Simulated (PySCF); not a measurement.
**Finite-field polarisability of Tl⁻ (thallium, charge -1)**

[Xe] 4f14 5d10 6s2 6p2, high-spin 3P determinant. Computed with PySCF 2.14 in def2-TZVPPD with the def2 core potential (60 electrons) (7s5p4d2f, 56 functions), with scalar relativity through the core potential. Frozen: 5s2 5p6 5d10. Energy changes in a uniform field (μhartree):

```tsv
axis	F (au)	HF	MP2	CCSD	CCSD(T)
x	0.0011	-98.837	-94.509	-95.447	-95.433
x	0.0022	-395.176	-377.873	-381.599	-381.539
y	0.00069	-99.755	-89.655	-91.334	-90.738
y	0.00138	-398.445	-358.146	-364.768	-362.385
z	0.00069	-99.755	-89.655	-91.334	-90.738
z	0.00138	-398.445	-358.146	-364.768	-362.385
```

Question: Derive α along x at CCSD(T) from the two fields.

Answer: With ΔE = −αF²/2 − γF⁴/24, α = −(16 ΔE(F) − ΔE(2F))/(6F²) = 157.8 bohr³.

Question: And the mean polarisability at each level?

Answer: HF 334.0, MP2 303.3, CCSD 308.5, CCSD(T) 306.8 bohr³.

The polarisability of an anion needs two sets of diffuse s and p functions; this basis lacks them, so these values show the method and not the converged property.

Spin-orbit coupling is strong in this species (close to jj coupling), so the high-spin LS determinant is a model state, not a physical level.
